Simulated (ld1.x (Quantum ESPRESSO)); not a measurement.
Transferability test, PAW potential for lawrencium (Lr)

- Element: Lr
- Generator: ld1.x (Quantum ESPRESSO) 7.5
- Type: PAW
- Functional: PBEsol
- Relativity: fully relativistic
- Frozen core: [Xe] 4f14 5d10
- Valence charge: 25
- Reference configuration: 5f14 6s2 6p6 6d0 7s1 7p0 (charge +2)
- Partial waves: 6s (bound): rcut 1.50, rcutus 1.75 bohr; 7s (bound): rcut 1.50, rcutus 1.75 bohr; 6p (bound): rcut 2.05, rcutus 2.30 bohr; 7p (bound, empty): rcut 2.05, rcutus 2.30 bohr; 6d (bound, empty): rcut 3.20, rcutus 3.65 bohr; 6d channel at 3.5 Ry: rcut 3.20, rcutus 3.65 bohr; 5f (bound): rcut 1.55, rcutus 1.65 bohr; 5f channel at 2.7 Ry: rcut 1.55, rcutus 1.65 bohr
- Local potential: all-electron potential smoothed inside 2.00 bohr (lloc = -2)
- Core correction: Bessel-smoothed model core, default radius (core density twice the valence density)
- Augmentation charge: BESSEL, radius 1.70 bohr

Open shells are filled in proportion to 2j + 1 (rel_dist='average').

Energies are relative to the spin-unpolarised reference configuration 5f14 6s2 6p6 6d0 7s1 7p0; without spin polarisation the order of configurations can differ from experiment. Not all tests gave a result: test run stopped at test 5 of 7 (negative rho).

Task: Give the all-electron excitation energy and the error of the potential for: 5f14 6s2 6p6 6d0 7s2 7p1; 5f14 6s2 6p6 6d0 7s2 7p0; 5f14 6s2 6p6 6d0 7s0 7p0; 5f14 6s2 6p6 6d0 7s2 7p0.5.

Result:

```csv
valence configuration,charge,ΔE all-electron (eV),error AE − PS (meV)
5f14 6s2 6p6 6d0 7s2 7p1,0,-18.847,+1.0
5f14 6s2 6p6 6d0 7s2 7p0,+1,-14.847,+1.1
5f14 6s2 6p6 6d0 7s0 7p0,+3,21.776,+1.4
5f14 6s2 6p6 6d0 7s2 7p0.5,+0.5,-17.361,+0.8
```

Levels in the configuration 5f14 6s2 6p6 6d0 7s2 7p1:

```csv
level,all-electron (eV),pseudo (eV)
5f j=5/2,-15.418,-15.425
5f j=7/2,-12.764,-12.771
6s j=1/2,-73.123,-73.132
6p j=1/2,-46.861,-46.864
6p j=3/2,-28.310,-28.310
7s j=1/2,-6.558,-6.559
7p j=1/2,-2.735,-2.735
7p j=3/2,-1.640,-1.641
```

The ghost test of this file was not conclusive.

Timing: the calculation behind this needed 4.2 s of wall time on one thread (processor not recorded).
